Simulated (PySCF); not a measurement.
A structure optimised at PBE-D3(BJ)/def2-SVP, used in a PySCF frequency run:

```
Sb
C 1 2.2021
H 2 1.1059 1 111.31
H 2 1.1067 3 109.62 1 -119.57
H 2 1.1067 3 109.62 4 -120.85
Te 1 2.8158 2 91.60 3 52.66
H 6 1.6824 1 90.26 2 164.94
Te 1 2.8158 2 91.60 3 -52.66
H 8 1.6824 1 90.26 2 -164.94
```

### Question
Write its SMILES, formula and point group.

### Answer
[CH3][Sb]([TeH])[TeH], CH₅SbTe₂, Cs

### Question
What are its rotational constants (standard atomic weights)?

### Answer
1.4580, 0.37056, 0.32250 GHz
